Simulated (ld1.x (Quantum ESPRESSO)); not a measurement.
## u(r) = r·R(r): atom against pseudo-atom (thorium (Th))

Columns: radius, all-electron u(r) and pseudo u(r) of the 7s shell (level -4.45 eV) of thorium in the configuration [Xe] 4f14 5d10 6s2 5f0 6p6 6d2 7s2 7p0; PBEsol, scalar-relativistic, TM semilocal scheme, ld1.x (Quantum ESPRESSO) 7.5.

```json
{"r (bohr)": "0.195", "all-electron": "-0.0620", "pseudo": "0.0302"}
{"r (bohr)": "0.390", "all-electron": "0.0350", "pseudo": "0.0591"}
{"r (bohr)": "0.585", "all-electron": "0.1816", "pseudo": "0.0852"}
{"r (bohr)": "0.780", "all-electron": "0.0123", "pseudo": "0.1079"}
{"r (bohr)": "0.975", "all-electron": "-0.1892", "pseudo": "0.1269"}
{"r (bohr)": "1.170", "all-electron": "-0.2830", "pseudo": "0.1435"}
{"r (bohr)": "1.365", "all-electron": "-0.2645", "pseudo": "0.1598"}
{"r (bohr)": "1.560", "all-electron": "-0.1717", "pseudo": "0.1789"}
{"r (bohr)": "1.755", "all-electron": "-0.0435", "pseudo": "0.2046"}
{"r (bohr)": "1.950", "all-electron": "0.0921", "pseudo": "0.2406"}
{"r (bohr)": "2.145", "all-electron": "0.2182", "pseudo": "0.2896"}
{"r (bohr)": "2.340", "all-electron": "0.3263", "pseudo": "0.3508"}
{"r (bohr)": "2.535", "all-electron": "0.4133", "pseudo": "0.4179"}
{"r (bohr)": "2.730", "all-electron": "0.4795", "pseudo": "0.4797"}
{"r (bohr)": "2.925", "all-electron": "0.5268", "pseudo": "0.5268"}
{"r (bohr)": "3.120", "all-electron": "0.5575", "pseudo": "0.5575"}
{"r (bohr)": "3.315", "all-electron": "0.5742", "pseudo": "0.5742"}
{"r (bohr)": "3.510", "all-electron": "0.5794", "pseudo": "0.5794"}
{"r (bohr)": "3.705", "all-electron": "0.5754", "pseudo": "0.5754"}
{"r (bohr)": "3.900", "all-electron": "0.5639", "pseudo": "0.5639"}
{"r (bohr)": "4.095", "all-electron": "0.5468", "pseudo": "0.5468"}
{"r (bohr)": "4.290", "all-electron": "0.5254", "pseudo": "0.5254"}
{"r (bohr)": "4.485", "all-electron": "0.5010", "pseudo": "0.5010"}
{"r (bohr)": "4.680", "all-electron": "0.4744", "pseudo": "0.4744"}
{"r (bohr)": "4.875", "all-electron": "0.4466", "pseudo": "0.4466"}
{"r (bohr)": "5.070", "all-electron": "0.4183", "pseudo": "0.4183"}
```

(1) How many radial nodes do the two functions have?

(2) At about which radius was the pseudo-wave matched?

(3) Where does each function peak?

(4) Is the pseudo-wave norm-conserving?

## Answers

(1) The all-electron 7s function has n − l − 1 = 6 (the table is too coarse to show those close to the nucleus); the pseudo-wave has 0, since the states of the same l below it are removed with the core.

(2) 2.90 bohr, where the columns begin to agree (steps of 0.20 bohr).

(3) Outermost all-electron maximum near 3.51 bohr, pseudo maximum near 3.51 bohr (to the table’s step).

(4) Yes: the TM semilocal scheme keeps the norm inside the radius equal to the all-electron one, which fixes the energy derivative of the logarithmic derivative at the level.

The run behind this took 2 s of wall time on one thread (processor not recorded).
